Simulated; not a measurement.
`[F][SnH2][F]`. Charge 0, multiplicity 1. Sn: def2 effective core potential.

```json
{"atom": "F1", "x (Å)": "1.808", "y (Å)": "0.038", "z (Å)": "0.178"}
{"atom": "Sn2", "x (Å)": "-0.082", "y (Å)": "0.102", "z (Å)": "-0.081"}
{"atom": "F3", "x (Å)": "-0.711", "y (Å)": "-1.403", "z (Å)": "0.910"}
{"atom": "H4", "x (Å)": "-0.371", "y (Å)": "-0.224", "z (Å)": "-1.716"}
{"atom": "H5", "x (Å)": "-0.645", "y (Å)": "1.488", "z (Å)": "0.710"}
```

Question: What are the harmonic wavenumbers in cm⁻¹ at PBE0-D4/def2-TZVP (finite differences of forces, unscaled)? (Estimate.)

Answer: the program gave: 178, 459, 488, 623, 626, 658, 666, 1996, 2016.

Question: Is this a minimum?

Answer: Yes, all 9 modes are real.

Question: Give the ideal-gas thermochemistry at 298.15 K and 1 bar (rigid rotor, harmonic oscillator; point group C2v, symmetry number 2).

Answer: Zero-point energy 46.1 kJ/mol; H(298) − E = 60.3 kJ/mol; entropy 292.0 J/(mol·K), of which translation 172.1, rotation 97.6, vibration 22.3; G(298) − E = -26.7 kJ/mol.

Question: And at 400, 500, 600, 800 and 1000 K?

Answer: 
```csv
T (K),H − E (kJ/mol),S (J/mol/K),G − E (kJ/mol)
400,67.7,313.3,-57.6
500,75.7,331.1,-89.8
600,84.2,346.6,-123.7
800,102.3,372.5,-195.7
1000,121.3,393.7,-272.4
```

Question: Rotational constants (cm⁻¹)?

Answer: 0.357, 0.1881, 0.1318.

Wall-clock times of runs on this molecule (5 atoms): PBE0-D4/def2-TZVP relaxation, 7.5 s; PBE0-D4/def2-TZVP vibrational analysis, 9.5 s. They ran on 2 threads (processor not recorded). The program was a development build.
